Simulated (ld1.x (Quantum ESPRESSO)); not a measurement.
# Building the TM potential for La (LDA (PZ), scalar-relativistic).

Input for ld1.x (Quantum ESPRESSO) 7.5:

```
&input
   title='La', zed=57., rel=1, dft='PZ', iswitch=3,
   config='[Xe] 4f0 5d1 6s2 6p0',
   nld=4, rlderiv=3.80, eminld=-4.0, emaxld=5.0, deld=0.02
 /
 &inputp
   pseudotype=2, tm=.true., lloc=3,
   nlcc=.false.,
   file_pseudopw='La.UPF', file_wfcaegen='ae.wfc', file_wfcncgen='nc.wfc', file_beta='beta', file_chi='chi'
 /
4
6S  1  0   2.00   0.00  3.50  3.50  0.0
5P  2  1   6.00   0.00  1.70  1.70  0.0
5D  3  2   1.00   0.00  3.30  3.30  0.0
4F  4  3   0.00   0.00  1.25  1.25  0.0
 &test
   configts(1)='4f0 5p6 5d1 6s2 6p0'
 /
```

Command:

```bash
ld1.x < La.in > La.out
```

The program printed (shortened: banner, matrices, multipoles, cross overlaps and the repeated all-electron block are left out):

```
Program LD1 v.7.5
     --------------------------- All-electron run ----------------------------

     La
     scalar relativistic calculation

     atomic number is 57.00
     dft =PZ   lsd =0 sic =0 latt =0  beta=0.20 tr2=1.0E-14
     Exchange-correlation= PZ
                           (   1   1   0   0   0   0   0)
     mesh =1253 r(mesh) = 100.17801 a.u. xmin = -7.00 dx = 0.01250
     1 Ry =  13.60569312 eV, c = 137.03599908

     n l     nl                  e(Ry)          e(Ha)          e(eV)
     1 0     1S 1( 2.00)     -2845.2943     -1422.6471    -38712.2008
     2 0     2S 1( 2.00)      -453.0236      -226.5118     -6163.7000
     2 1     2P 1( 6.00)      -406.2322      -203.1161     -5527.0703
     3 0     3S 1( 2.00)       -96.8634       -48.4317     -1317.8937
     3 1     3P 1( 6.00)       -81.9204       -40.9602     -1114.5834
     4 0     4S 1( 2.00)       -19.5345        -9.7672      -265.7800
     4 1     4P 1( 6.00)       -14.6706        -7.3353      -199.6037
     3 2     3D 1(10.00)       -60.3934       -30.1967      -821.6941
     5 0     5S 1( 2.00)        -2.8712        -1.4356       -39.0652
     5 1     5P 1( 6.00)        -1.6519        -0.8259       -22.4750
     4 2     4D 1(10.00)        -7.6311        -3.8156      -103.8271
     4 3     4F 1( 0.00)        -0.3367        -0.1684        -4.5814
     5 2     5D 1( 1.00)        -0.2358        -0.1179        -3.2079
     6 0     6S 1( 2.00)        -0.2806        -0.1403        -3.8178
     6 1     6P 1( 0.00)        -0.1039        -0.0520        -1.4142

     final scf error:  8.1E-15 reached in  32 iterations

     Etot =  -16973.747311 Ry,   -8486.873655 Ha, -230939.597059 eV

     Ekin =   17950.603332 Ry,    8975.301666 Ha,  244230.400313 eV
     Encl =  -41090.203339 Ry,  -20545.101669 Ha, -559060.696985 eV
     Eh   =    6559.137258 Ry,    3279.568629 Ha,   89241.608679 eV
     Exc  =    -393.284562 Ry,    -196.642281 Ha,   -5350.909065 eV

     normalization and overlap integrals

     s(1S/1S) =  1.000000  <r> =   0.0251  <r2> =    0.0009  r(max) =   0.0161
     s(2S/2S) =  1.000000  <r> =   0.1075  <r2> =    0.0136  r(max) =   0.0914
     s(2P/2P) =  1.000000  <r> =   0.0943  <r2> =    0.0108  r(max) =   0.0729
     s(3S/3S) =  1.000000  <r> =   0.2856  <r2> =    0.0932  r(max) =   0.2610
     s(3P/3P) =  1.000000  <r> =   0.2835  <r2> =    0.0932  r(max) =   0.2546
     s(4S/4S) =  1.000000  <r> =   0.6546  <r2> =    0.4835  r(max) =   0.6108
     s(4P/4P) =  1.000000  <r> =   0.6936  <r2> =    0.5470  r(max) =   0.6341
     s(3D/3D) =  1.000000  <r> =   0.2601  <r2> =    0.0798  r(max) =   0.2111
     s(5S/5S) =  1.000000  <r> =   1.5538  <r2> =    2.7137  r(max) =   1.4112
     s(5P/5P) =  1.000000  <r> =   1.8041  <r2> =    3.6919  r(max) =   1.5792
     s(4D/4D) =  1.000000  <r> =   0.7681  <r2> =    0.6844  r(max) =   0.6750
     s(4F/4F) =  1.000000  <r> =   1.1766  <r2> =    1.8599  r(max) =   0.7460
     s(5D/5D) =  1.000000  <r> =   2.9968  <r2> =   10.8087  r(max) =   2.2411
     s(6S/6S) =  1.000000  <r> =   4.3731  <r2> =   21.6371  r(max) =   3.7414
     s(6P/6P) =  1.000000  <r> =   5.8884  <r2> =   39.5939  r(max) =   4.9256

     ------------------------ End of All-electron run ------------------------

     --------------------- Generating NC pseudopotential ---------------------

      Generating local pot.: lloc=3, matching radius rcloc =   1.2500

      Wfc   6S  rcut= 3.515  Using Troullier-Martins method

      Wfc   5P  rcut= 1.702  Using Troullier-Martins method

      Wfc   5D  rcut= 3.261  Using Troullier-Martins method

     ------------------- End of pseudopotential generation -------------------

     Computing logarithmic derivative in   3.81225
     Computing logarithmic derivative in   3.81225
     Computing the partial wave expansion
     R is outside the sphere for l=    0 j= 0.00
     R is outside the sphere for l=    1 j= 0.00
     R is outside the sphere for l=    2 j= 0.00
       no projector for channel:   3

     ---------------------- Testing the pseudopotential ----------------------

     La
     scalar relativistic calculation

     atomic number is 57.00   valence charge is  9.00
     dft =PZ   lsd =0 sic =0 latt =0  beta=0.20 tr2=1.0E-14
     mesh =1253 r(mesh) = 100.17801 xmin = -7.00 dx = 0.01250

     n l     nl             e AE (Ry)        e PS (Ry)    De AE-PS (Ry)
     4 3     4F   1( 0.00)       -0.33673       -0.33668       -0.00004
     2 1     5P   1( 6.00)       -1.65189       -1.65190        0.00001
     3 2     5D   1( 1.00)       -0.23578       -0.23578        0.00000
     1 0     6S   1( 2.00)       -0.28060       -0.28060        0.00000
     3 1     6P   1( 0.00)       -0.10394       -0.10510        0.00116

     eps = 3.4E-15  iter =  6

     Etot =  -16973.747311 Ry,   -8486.873655 Ha, -230939.597059 eV
     Etotps =   -39.295605 Ry,     -19.647803 Ha,    -534.643944 eV

     Ekin =      12.374714 Ry,       6.187357 Ha,     168.366563 eV
     Encl =     -87.121383 Ry,     -43.560691 Ha,   -1185.346800 eV
     Ehrt =      30.339385 Ry,      15.169693 Ha,     412.788367 eV
     Ecxc =      -5.735891 Ry,      -2.867946 Ha,     -78.040775 eV
     Epseu=      10.847569 Ry,       5.423785 Ha,     147.588701 eV

     ---------------------- End of pseudopotential test ----------------------
```

Note: ghost states, extra bound levels that the all-electron valence spectrum of the same l lacks: s at -709.1 eV, p at -326.5 eV, s at -202.5 eV, d at -119.6 eV. A true bound ghost makes a file unfit for plane-wave use.

Generation and configuration tests took about 7.6 s on one core of a shared server CPU.

Transferability test of the new file with ld1.x, input:

```
&input
   title='La', zed=57., rel=1, dft='PZ', iswitch=2,
   config='[Xe] 4f0 5d1 6s2 6p0'
 /
 &test
   file_pseudo='La.UPF', nconf=10,
   configts(1)='4f0 5p6 5d1 6s2 6p0',
   configts(2)='4f0 5p6 5d1 6s1 6p0',
   configts(3)='4f0 5p6 5d1 6s0 6p0',
   configts(4)='4f0 5p6 5d0 6s0 6p0',
   configts(5)='4f0 5p6 5d0 6s2 6p0',
   configts(6)='4f1 5p6 5d0 6s1 6p0',
   configts(7)='4f1 5p6 5d0 6s2 6p0',
   configts(8)='4f0 5p6 5d1 6s0 6p1',
   configts(9)='4f0 5p6 5d1 6s2 6p0', lsdts(9)=1,
   configts(10)='4f0 5p6 5d1 6s1 6p0', lsdts(10)=1
 /
```

```bash
ld1.x < La.test.in > La.test.out
```

Pseudopotential blocks of its output, shortened (energy terms left out; the distinct warnings before each block abridged to one line each):

```
     ---------------------- Testing the pseudopotential ----------------------

     n l     nl             e AE (Ry)        e PS (Ry)    De AE-PS (Ry)
     4 3     4F   1( 0.00)       -0.33673       -0.33668       -0.00004
     2 1     5P   1( 6.00)       -1.65189       -1.65190        0.00001
     3 2     5D   1( 1.00)       -0.23578       -0.23578        0.00000
     1 0     6S   1( 2.00)       -0.28060       -0.28060        0.00000
     3 1     6P   1( 0.00)       -0.10394       -0.10510        0.00116

     eps = 7.0E-16  iter =  6

     Etot =  -16973.747311 Ry,   -8486.873655 Ha, -230939.597059 eV
     Etotps =   -39.295606 Ry,     -19.647803 Ha,    -534.643955 eV

     ---------------------- End of pseudopotential test ----------------------

          ---------------------- Testing the pseudopotential ----------------------

     n l     nl             e AE (Ry)        e PS (Ry)    De AE-PS (Ry)
     4 3     4F   1( 0.00)       -0.77042       -0.75324       -0.01717  !
     2 1     5P   1( 6.00)       -2.08287       -2.07274       -0.01013  !
     3 2     5D   1( 1.00)       -0.63874       -0.63333       -0.00541  !
     1 0     6S   1( 1.00)       -0.63234       -0.63080       -0.00154
     3 1     6P   1( 0.00)       -0.40842       -0.40886        0.00044

     eps = 7.3E-15  iter = 11

     Etot =  -16973.294344 Ry,   -8486.647172 Ha, -230933.434125 eV
     Etotps =   -38.843327 Ry,     -19.421663 Ha,    -528.490385 eV
     dEtot_ae =       0.452967 Ry
     dEtot_ps =       0.452279 Ry,   Delta E=       0.000688 Ry

     ---------------------- End of pseudopotential test ----------------------

          Warning: n=1, l=0 expected 0 nodes, found 2
     ---------------------- Testing the pseudopotential ----------------------

     n l     nl             e AE (Ry)        e PS (Ry)    De AE-PS (Ry)
     4 3     4F   1( 0.00)       -1.27271       -1.24786       -0.02485  !
     2 1     5P   1( 6.00)       -2.57831       -2.56724       -0.01107  !
     3 2     5D   1( 1.00)       -1.09270       -1.08781       -0.00489
     1 0     6S   1( 0.00)       -1.00601       -1.00601        0.00000
     3 1     6P   1( 0.00)       -0.73148       -0.73439        0.00291

     eps = 8.4E-16  iter =  7

     Etot =  -16972.474675 Ry,   -8486.237338 Ha, -230922.281969 eV
     Etotps =   -38.023340 Ry,     -19.011670 Ha,    -517.333901 eV
     dEtot_ae =       1.272636 Ry
     dEtot_ps =       1.272265 Ry,   Delta E=       0.000370 Ry

     ---------------------- End of pseudopotential test ----------------------

          ---------------------- Testing the pseudopotential ----------------------

     n l     nl             e AE (Ry)        e PS (Ry)    De AE-PS (Ry)
     4 3     4F   1( 0.00)       -2.03237       -2.00524       -0.02713  !
     2 1     5P   1( 6.00)       -3.30105       -3.28752       -0.01353  !
     3 2     5D   1( 0.00)       -1.72640       -1.71736       -0.00905  !
     1 0     6S   1( 0.00)       -1.49473       -1.80299        0.30826  !
     3 1     6P   1( 0.00)       -1.15705       -1.16148        0.00443

     eps = 3.7E-15  iter =  7

     Etot =  -16971.070813 Ry,   -8485.535406 Ha, -230903.181450 eV
     Etotps =   -36.626283 Ry,     -18.313141 Ha,    -498.325962 eV
     dEtot_ae =       2.676498 Ry
     dEtot_ps =       2.669323 Ry,   Delta E=       0.007175 Ry

     ---------------------- End of pseudopotential test ----------------------

          BEWARE! Errors in PS-KS equations
     Warning: n=2, l=1 expected 0 nodes, found 2
     Warning: n=3, l=1 expected 1 nodes, found 2
     Warning: n=3, l=2 expected 0 nodes, found 2
     ---------------------- Testing the pseudopotential ----------------------

     n l     nl             e AE (Ry)        e PS (Ry)    De AE-PS (Ry)
     4 3     4F   1( 0.00)       -0.93250       -0.93250        0.00000
     2 1     5P   1( 6.00)       -2.22812       -3.28752        1.05940  !
     3 2     5D   1( 0.00)       -0.74201       -0.74201        0.00000
     1 0     6S   1( 2.00)       -0.69413       -0.69413        0.00000
     3 1     6P   1( 0.00)       -0.45354       -0.45354        0.00000

     eps = 3.4E-15  iter = 15

     Etot =  -16973.267666 Ry,   -8486.633833 Ha, -230933.071153 eV
     Etotps =   -38.014551 Ry,     -19.007275 Ha,    -517.214310 eV
     dEtot_ae =       0.479645 Ry
     dEtot_ps =       1.281055 Ry,   Delta E=      -0.801410 Ry

     ---------------------- End of pseudopotential test ----------------------

          Warning: convergence not achieved
     ---------------------- Testing the pseudopotential ----------------------

     n l     nl             e AE (Ry)        e PS (Ry)    De AE-PS (Ry)
     4 3     4F   1( 1.00)       -0.40650       -0.89610        0.48960  !
     2 1     5P   1( 6.00)       -1.89119       -2.34370        0.45251  !
     3 2     5D   1( 0.00)       -0.54959       -0.71447        0.16488  !
     1 0     6S   1( 1.00)       -0.59174       -0.93931        0.34757  !
     3 1     6P   1( 0.00)       -0.38447       -0.49981        0.11534  !

     eps = 1.7E-01  iter =201

     Etot =  -16973.281940 Ry,   -8486.640970 Ha, -230933.265370 eV
     Etotps =   -43.060506 Ry,     -21.530253 Ha,    -585.868032 eV
     dEtot_ae =       0.465371 Ry
     dEtot_ps =      -3.764900 Ry,   Delta E=       4.230271 Ry

     ---------------------- End of pseudopotential test ----------------------

          BEWARE! Errors in PS-KS equations
     ---------------------- Testing the pseudopotential ----------------------

     n l     nl             e AE (Ry)        e PS (Ry)    De AE-PS (Ry)
     4 3     4F   1( 1.00)       -0.00019       -0.00000       -0.00019
     2 1     5P   1( 6.00)       -1.47715       -0.22211       -1.25504  !
     3 2     5D   1( 0.00)       -0.16950       -0.16950        0.00000
     1 0     6S   1( 2.00)       -0.25783       -0.25783        0.00000
     3 1     6P   1( 0.00)       -0.09732       -0.09732        0.00000

     eps = 9.1E-15  iter = 43

     Etot =  -16973.702761 Ry,   -8486.851381 Ha, -230938.990933 eV
     Etotps =    -2.092152 Ry,      -1.046076 Ha,     -28.465173 eV
     dEtot_ae =       0.044549 Ry
     dEtot_ps =      37.203454 Ry,   Delta E=     -37.158905 Ry

     ---------------------- End of pseudopotential test ----------------------

          ---------------------- Testing the pseudopotential ----------------------

     n l     nl             e AE (Ry)        e PS (Ry)    De AE-PS (Ry)
     4 3     4F   1( 0.00)       -0.84744       -0.82044       -0.02700  !
     2 1     5P   1( 6.00)       -2.15742       -2.14433       -0.01309  !
     3 2     5D   1( 1.00)       -0.69885       -0.69317       -0.00569  !
     1 0     6S   1( 0.00)       -0.67530       -0.67549        0.00019
     3 1     6P   1( 1.00)       -0.44852       -0.44946        0.00094

     eps = 7.8E-15  iter = 10

     Etot =  -16973.069366 Ry,   -8486.534683 Ha, -230930.373150 eV
     Etotps =   -38.619809 Ry,     -19.309904 Ha,    -525.449264 eV
     dEtot_ae =       0.677945 Ry
     dEtot_ps =       0.675797 Ry,   Delta E=       0.002148 Ry

     ---------------------- End of pseudopotential test ----------------------

          ---------------------- Testing the pseudopotential ----------------------

     n l     nl             e AE (Ry)        e PS (Ry)    De AE-PS (Ry)
     4 3     4F   1( 0.00)       -0.33980       -0.34260        0.00280
     2 1     5P   1( 3.00)       -1.66216       -1.66484        0.00268
     3 2     5D   1( 1.00)       -0.24852       -0.24961        0.00109
     1 0     6S   1( 1.00)       -0.28913       -0.28982        0.00069
     3 1     6P   1( 0.00)       -0.10821       -0.10948        0.00127
     4 3     4F   2( 0.00)       -0.32976       -0.32587       -0.00389
     2 1     5P   2( 3.00)       -1.63772       -1.63411       -0.00360
     3 2     5D   2( 0.00)       -0.21980       -0.21817       -0.00163
     1 0     6S   2( 1.00)       -0.27012       -0.26925       -0.00086
     3 1     6P   2( 0.00)       -0.09877       -0.09972        0.00095

     eps = 5.5E-15  iter =  9

     Etot =  -16973.754477 Ry,   -8486.877238 Ha, -230939.694554 eV
     Etotps =   -39.303453 Ry,     -19.651727 Ha,    -534.750720 eV
     dEtot_ae =      -0.007166 Ry
     dEtot_ps =      -0.007847 Ry,   Delta E=       0.000681 Ry

     ---------------------- End of pseudopotential test ----------------------

          ---------------------- Testing the pseudopotential ----------------------

     n l     nl             e AE (Ry)        e PS (Ry)    De AE-PS (Ry)
     4 3     4F   1( 0.00)       -0.77409       -0.76071       -0.01338  !
     2 1     5P   1( 3.00)       -2.09585       -2.08987       -0.00598  !
     3 2     5D   1( 1.00)       -0.66205       -0.65910       -0.00296
     1 0     6S   1( 1.00)       -0.65799       -0.65741       -0.00059
     3 1     6P   1( 0.00)       -0.42768       -0.42815        0.00047
     4 3     4F   2( 0.00)       -0.75871       -0.73860       -0.02011  !
     2 1     5P   2( 3.00)       -2.06138       -2.04667       -0.01471  !
     3 2     5D   2( 0.00)       -0.60009       -0.59120       -0.00889  !
     1 0     6S   2( 0.00)       -0.58223       -0.57958       -0.00265
     3 1     6P   2( 0.00)       -0.36523       -0.36533        0.00010

     eps = 1.8E-15  iter = 16

     Etot =  -16973.325641 Ry,   -8486.662821 Ha, -230933.859952 eV
     Etotps =   -38.876650 Ry,     -19.438325 Ha,    -528.943767 eV
     dEtot_ae =       0.421670 Ry
     dEtot_ps =       0.418956 Ry,   Delta E=       0.002714 Ry

     ---------------------- End of pseudopotential test ----------------------
```
